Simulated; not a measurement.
Consider the ligand exchange at a Ge–N bond: `CC[N](C)[Ge]([CH3])([F])[O]C` + NH₃ → `C[O][Ge]([CH3])([NH2])[F]` + ethylmethylamine.

Calculated with an electronic-structure code (gas phase, PBE0-D4/def2-TZVP geometries, no zero-point term in ΔE). CBS: MP2 limit from def2 TZ/QZ plus the TZ coupled-cluster correction, frozen cores. This one scheme is used for every species. Functionals use def2-TZVPP. B3LYP here is the variant with VWN-RPA as its local correlation; programs differ in this. For Ge outer-core shells are correlated without core-valence functions, which leaves a few kJ/mol of doubt a bond. Scalar relativity is left out up to krypton. One conformer a species, not always the lowest.

Is it downhill or uphill in electronic energy at CCSD(T)/CBS, and by how much? (Best estimate.)

Computed: Nearly level: ΔE = -2.1 kJ/mol.

What do these levels give: PBE0-D4, PBE, r2SCAN, PBE0, B3LYP, MP2/def2-QZVPP? (Best estimate.)

The program gave: PBE0-D4 -6.5, PBE -17.4, r2SCAN -10.5, PBE0 -17.4, B3LYP -22.5, MP2/def2-QZVPP 0.6 kJ/mol.

Largest T1 diagnostic among the species: 0.011.

The D4 term adds +18.1 kJ/mol with B3LYP and +10.9 kJ/mol with PBE0; it sums over pairs of atoms, weighted by their polarisabilities, and B3LYP, whose exchange is more repulsive, gets the larger term. In def2-TZVPP, CCSD(T) changes the Hartree–Fock value by +28.1 kJ/mol (the triples alone add +4.4 kJ/mol) and MP2 changes it by +30.3 kJ/mol.

Wall times of runs on species here (4 to 23 atoms): PBE0-D4/def2-TZVPP single point (4 runs), 0.46 to 8 s each on 2 to 5 threads, plus one NVIDIA H100 GPU for 2 of the runs; PBE0-D4/def2-TZVP vibrational analysis (2 runs), 7.5 s to 2 min each on 2 to 4 threads. The processor was AMD EPYC 7R13 (where recorded). Some hosts and some GPUs were shared with other jobs. The program was a development build.
